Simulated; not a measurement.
Values are calculated unless marked as measured or tabulated.
Exchange energies: the exact (Fock) value of the Kohn-Sham orbitals and density-functional approximations, as 100 (|E| - |E exact|)/|E exact|, negative where the magnitude is too small. Species: Os3+ [Xe] 4f14 5d5; Tl+ [Hg]; Kr [Kr]. Code: a radial shooting solver on a logarithmic mesh with Libxc functionals. Model: non-relativistic Kohn-Sham, PBE, spin-polarised, spherical densities, point nucleus. Every spin shell is full or empty, so the densities are truly spherical. Functionals are evaluated on that one density, not self-consistently.

| functional | Os3+ | Tl+ | Kr |
|---|---|---|---|
| exact (hartree) | -316.204 | -351.880 | -93.7540 |
| LDA | -3.84 | -3.77 | -5.51 |
| PBE | -0.28 | -0.33 | -0.40 |
| revPBE | -0.19 | -0.25 | -0.22 |
| PW91 | +0.11 | +0.06 | +0.03 |
| PW86 | -0.30 | -0.38 | +0.05 |
| OPTX | +1.91 | +1.92 | +0.89 |
| WC | -0.58 | -0.61 | -0.95 |
| AM05 | -3.63 | -3.58 | -5.07 |
| SOGGA | -1.78 | -1.78 | -2.53 |
| G96 | +0.53 | +0.47 | +0.34 |
| SCAN | +0.11 | +0.06 | +0.27 |
| r2SCAN | -0.12 | -0.17 | 0.00 |
| MVS | +0.12 | +0.08 | +0.06 |

Run times: 3 timed runs behind this took 0.17 to 0.38 s of wall time each, on one thread (processor not recorded).
